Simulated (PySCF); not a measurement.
C₄H₁₂O₄Si, charge +1, doublet, geometry from GFN2-xTB (a state made from the parent by changing its charge; the spin is typed, not shown lowest).

PySCF was given this input:
```python
from pyscf import gto, scf

mol = gto.Mole()
mol.atom = '''
    C    -0.11670586   -2.24278719   -1.65173879
    O    -0.10268118   -0.88467916   -1.35115769
    Si    0.00095962   -0.00044419   -0.00058621
    O    -0.63894185    1.45284767   -0.30608731
    C    -1.69580926    1.93597961   -1.07150182
    O    -0.77774819   -0.79708858    1.17152039
    C    -0.74507282   -0.80614135    2.56259729
    O     1.52915643    0.22439067    0.47974697
    C     2.54887460    1.11698217    0.16596616
    H    -0.54575355   -2.83431593   -0.84336315
    H     0.90213945   -2.58557608   -1.86871056
    H    -0.70010660   -2.37121716   -2.57058672
    H    -1.45218806    2.96551655   -1.35663978
    H    -2.60733703    1.97775207   -0.46339402
    H    -1.86754280    1.32617893   -1.95817493
    H     0.24834443   -0.57668255    2.94731708
    H    -1.47436083   -0.08841114    2.95683738
    H    -1.06270741   -1.80141888    2.89294884
    H     3.18056348    0.69576993   -0.62534678
    H     2.16017216    2.08703202   -0.14285913
    H     3.17934042    1.22362660    1.05606279
'''
mol.basis = 'sto-3g'
mol.charge = 1
mol.spin = 1
mol.verbose = 4
mol.build()

mf = scf.UHF(mol)
mf.kernel()
```

Task: What number of basis functions does HF/STO-3G run with PySCF give?

Result: 61

Task: Predict the <S^2> from HF/STO-3G.

Result: 0.818

Task: What is the computed total energy (HF/STO-3G)?

Result: -737.4181 Eh

Task: Give the HOMO energy at the level HF/STO-3G.

Result: -12.26 eV

Task: Give the Mulliken (on the basis functions themselves) charges in atom order at the level HF/STO-3G.

Result: C1 -0.06, O2 -0.28, Si3 1.49, O4 -0.49, C5 -0.04, O6 -0.49, C7 -0.04, O8 -0.28, C9 -0.06, H10 0.12, H11 0.12, H12 0.14, H13 0.09, H14 0.08, H15 0.07, H16 0.07, H17 0.08, H18 0.09, H19 0.12, H20 0.12, H21 0.14

These values belong to the state on which the SCF converged, which isn't shown to be the lowest.
